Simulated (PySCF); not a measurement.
The PySCF input:
```python
from pyscf import gto, scf, dft

mol = gto.M(
    atom='''
F     1.820702   -0.896204   -0.118181
C     1.116609    0.215573   -0.255102
C    -0.341837    0.171542    0.012103
F    -0.643325    0.021024    1.322685
F    -0.968899   -0.827183   -0.623102
F    -0.910013    1.318865   -0.375855
H     1.665183    1.128782   -0.391922
''',
    basis='pcseg-1',
    charge=0,
    spin=1,
    verbose=3,
)

mf = dft.UKS(mol)
mf.xc = 'm062x'
mf.kernel()
mf.analyze()
```

Task: What does this run give for the <S^2>, nuclear repulsion energy, total energy, number of basis functions, dipole moment?

Result: 
```yaml
"<S^2>": 0.754
nuclear_repulsion_energy: 259.3887 Eh
total_energy: -475.8673 Eh
number_of_basis_functions: 89
dipole_moment: 2.01 D
```

These values belong to the state on which the SCF converged, which isn't shown to be the lowest.
